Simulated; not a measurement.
Reactions of `FC=[C](F)[GaH2]`.

Program: an electronic-structure code. Geometries: PBE0-D4/def2-TZVP. ΔE: electronic, gas phase. CBS: MP2 limit from def2 TZ/QZ plus the TZ coupled-cluster correction, frozen cores. This one scheme is used for every species. Double bonds are as drawn, so ΔE can hold a change between cis and trans. For Ga outer-core shells are correlated without core-valence functions, which leaves a few kJ/mol of doubt a bond. Scalar relativity is left out up to krypton. One conformer a species, not always the lowest. Close contacts that the SMILES don't draw, and that count in the energies: Ga···O 2.20 Å in `O[Si](O)(O)[O][GaH2]`; Ga···O 2.21 Å in `OB[NH][GaH2]`.

Order these by ΔE at CCSD(T)/CBS, lowest first. (An estimate is asked.)
A. `F/C=[C](/F)[GaH2]` + `O[SiH3]` → `[SiH3][O][GaH2]` + `F/C=C/F`
B. `F/C=[C](/F)[GaH2]` + `O[Si](O)(O)O` → `O[Si](O)(O)[O][GaH2]` + `F/C=C/F`
C. `F/C=[C](/F)[GaH2]` + `NBO` → `OB[NH][GaH2]` + `F/C=C/F`

B (-90.0 kJ/mol), A (-79.0 kJ/mol), C (-34.5 kJ/mol).

Largest T1 diagnostic: 0.014, for `[SiH3][O][GaH2]`.

Wall-clock times of runs on species here: PBE0-D4/def2-TZVP vibrational analysis (8 runs), 17 s to 4.1 min each. They ran on 2 to 4 threads of various AMD EPYC, Arm Neoverse and Intel Xeon processors (where recorded), plus one NVIDIA H100 GPU for one of the runs. Some shared hosts and GPUs; development build.
